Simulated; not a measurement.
Born–Oppenheimer molecular dynamics of C₂H₅NOSi (10 atoms, charge 0, multiplicity 1). It starts at the highest image of a converged band. Of that band: Neighbouring images differ by up to 1.7 eV, so the band resolves the path poorly. A vibrational analysis at the climbing image gives one clearly imaginary mode, 1029i cm⁻¹: a first-order saddle point.

Level of theory: UKS PBE/STO-3G.

```yaml
ensemble: NVE (velocity Verlet)
time_step: 0.5 fs
steps_asked: 121
starting_velocities_drawn_for: 300 K
seed: 11180
```

First frame:

```xyz
10
Properties=species:S:1:pos:R:3
C -0.980 0.486 0.765
N -0.927 -0.856 0.900
C 0.052 -1.546 0.215
O 0.833 -0.524 -0.926
Si 0.298 1.114 -0.418
H -1.685 1.060 1.387
H -0.289 -2.429 -0.375
H 1.408 -0.960 -0.075
H 1.483 1.762 0.148
H -0.109 1.843 -1.618
```

(1) What does the run give?

(2) What happens to the structure?

(3) How do temperature and energy run in time?

Results:

(1) All steps were run.

```json
{
 "steps done": "121",
 "time covered": "60.5 fs",
 "mean temperature over the second half": "295 K",
 "spread of the potential energy over the second half": "4.2 meV per atom",
 "mean potential energy of the second half above the start": "0.6 meV per atom"
}
```

The conserved energy stayed within 0.08 meV per atom of its start (net change 0.042 meV per atom), so the integration is sound. A run of 0.06 ps of so small a system gives no equilibrium averages. The orbitals stay closed-shell, which can raise the energy where a bond breaks towards radicals; this wasn't checked here. Limits of this set-up: minimal basis.

(2) The step under study would form O4–H8 and break C3–H8. These pairs go: O4–H8 1.12 → 1.02 Å, C3–H8 1.51 → 2.10 Å. In the last frame they stand as after the step (other bonds may differ from the relaxed reactants and products). It ends as one piece, C2H5NOSi. Pairs count as bonded within 1.25 times the sum of covalent radii (0.12 Å more for H–H). This is one draw of velocities; another would differ in detail.

(3) 
| time (fs) | T (K) | potential energy less start (eV) | conserved less start (meV/atom) |
| --- | --- | --- | --- |
| 0.0 | 300 | 0.000 | 0.00 |
| 2.0 | 255 | 0.047 | 0.05 |
| 4.0 | 191 | 0.113 | 0.05 |
| 6.0 | 126 | 0.181 | 0.05 |
| 8.0 | 75 | 0.234 | 0.08 |
| 10.0 | 84 | 0.224 | 0.06 |
| 12.0 | 126 | 0.181 | 0.06 |
| 14.0 | 189 | 0.115 | 0.04 |
| 16.0 | 235 | 0.068 | 0.05 |
| 18.0 | 279 | 0.023 | 0.05 |
| 20.0 | 316 | -0.016 | 0.02 |
| 22.0 | 318 | -0.018 | 0.06 |
| 24.0 | 338 | -0.039 | 0.04 |
| 26.0 | 351 | -0.052 | 0.03 |
| 28.0 | 344 | -0.045 | 0.05 |
| 30.0 | 355 | -0.056 | 0.03 |
| 32.0 | 348 | -0.049 | 0.04 |
| 34.0 | 327 | -0.028 | 0.04 |
| 36.0 | 297 | 0.004 | 0.06 |
| 38.0 | 292 | 0.009 | 0.05 |
| 40.0 | 303 | -0.003 | 0.03 |
| 42.0 | 299 | 0.002 | 0.06 |
| 44.0 | 319 | -0.019 | 0.03 |
| 46.0 | 307 | -0.007 | 0.03 |
| 48.0 | 263 | 0.039 | 0.05 |
| 50.0 | 229 | 0.074 | 0.05 |
| 52.0 | 219 | 0.084 | 0.06 |
| 54.0 | 238 | 0.064 | 0.05 |
| 56.0 | 280 | 0.022 | 0.05 |
| 58.0 | 338 | -0.039 | 0.02 |
| 60.0 | 352 | -0.054 | 0.03 |

Time of the run: 9.8 min on 1 thread of Intel(R) Xeon(R) Platinum 8175M CPU @ 2.50GHz (Skylake/Cascade Lake) (shared host), peak memory 0.14 GiB.
